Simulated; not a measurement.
Reactions of C2H5BrMg, SMILES `C[CH2][Mg][Br]`.

Computed with an electronic-structure code on PBE0-D4/def2-TZVP structures; ΔE is electronic, products minus reactants. CBS: MP2 limit from def2 TZ/QZ plus the TZ coupled-cluster correction, frozen cores. This one scheme is used for every species, atoms too. Functionals use def2-TZVPP. B3LYP here is the variant with VWN-RPA as its local correlation; programs differ in this. No spin–orbit coupling; open shells (•) take unrestricted orbitals. Spin–orbit coupling would lower the free atoms: a little for C; clearly for Br. Elements past krypton have def2 core potentials. Bonds to Br, In, Mg are less sure, by a few kJ/mol each and by 10 to 20 or more in all where they break to atoms, as the def2 sets lack core-valence functions. Scalar relativity is left out up to krypton. One conformer a species, not always the lowest.

```tsv
reaction	CCSD/CBS(def2) (kJ/mol)	LDA (SPW92) (kJ/mol)	PBE0-D4 (kJ/mol)	B3LYP-D4 (kJ/mol)	CCSD(T)/CBS(def2) (kJ/mol)
`C[CH2][Mg][Br]` + `F[SiH]` → `C[Si]F` + `[CH3][Mg][Br]`	-80	-87	-83	-81	-81
`C[CH2][Mg][Br]` + H₂ → `C[CH2][MgH]` + HBr	203	184	196	195	204
`C[CH2][Mg][Br]` → `[MgH][Br]` + `C=C`	118	152	130	108	120
`C[CH2][Mg][Br]` + H₂ → `[MgH][Br]` + `CC`	-51	-51	-55	-55	-45
`C[CH2][Mg][Br]` + CH₃OH → `C[CH2][Mg][O]C` + HBr	94	87	101	91	92
`C[CH2][Mg][Br]` → `[CH3][Mg][Br]` + `[CH2]` (triplet)	401	484	409	404	412
`C[CH2][Mg][Br]` + CH₃OH → `C[O][Mg][Br]` + `CC`	-150	-134	-139	-148	-146
`C[CH2][Mg][Br]` → Br• + 2 C• + 5 H• + Mg (atom)	3028	3418	3056	3033	3064
`C[CH2][Mg][Br]` + `[OH][InH2]` → `CC[O][InH2]` + `[MgH][Br]`	63	47	55	52	64
`C[CH2][Mg][Br]` + `[BH2][AlH][OH]` → `[BH2][AlH][O]C` + `[CH3][Mg][Br]`	40	36	36	31	40
```

Largest T1 diagnostic: 0.017, for `[OH][InH2]`.

Wall-clock times of runs on species here (2 to 13 atoms): PBE0-D4/def2-TZVPP single point (18 runs), 0.05 to 4.4 s each; PBE0-D4/def2-TZVP vibrational analysis (18 runs), 0.15 s to 5.3 min each. They ran on 2 to 4 threads of various AMD EPYC, Arm Neoverse and Intel Xeon processors (where recorded). Some hosts were shared with other jobs. The program was a development build.
